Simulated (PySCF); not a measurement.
# MF for M along the halogens

HF with triple-zeta basis sets in PySCF, for the lowest determinant that a PBE0 search found; no spin–orbit coupling. De refers to high-spin ground-configuration atoms. A positive dipole means M(−)F(+).

```
 M         basis  reference  state (unpaired electrons)  Re (Å)  ωe (cm⁻¹)  De (eV)  μ (D)
 F  x2c-TZVPPall        RHF      singlet (closed shell)   1.328       1267    -1.45    n/a
Cl  x2c-TZVPPall        RHF      singlet (closed shell)   1.585        916     0.35  -1.07
Br    def2-TZVPP        RHF      singlet (closed shell)   1.715        776     0.45  -1.55
 I    def2-TZVPP        RHF      singlet (closed shell)   1.868        700     0.80  -2.14
At    def2-TZVPP        RHF      singlet (closed shell)   1.967        642     0.71  -2.94
```

The shortest bond is that of F2 (1.328 Å), the longest that of AtF (1.967 Å).

The rows differ in basis set, which adds steps of its own.

Down a group the atoms grow and get heavier, so bonds lengthen and wavenumbers fall; this series shows no clear exception.

Spin–orbit coupling is left out, which matters for elements this heavy, above all for dissociation energies. Where the molecule has an RHF reference, its open-shell atoms are computed with UHF. Hartree–Fock leaves out correlation, which carries a large part of most bond energies and some tenths to 1 eV of ionisation energies. A negative De means that the minimum lies above the separated atoms at that level.
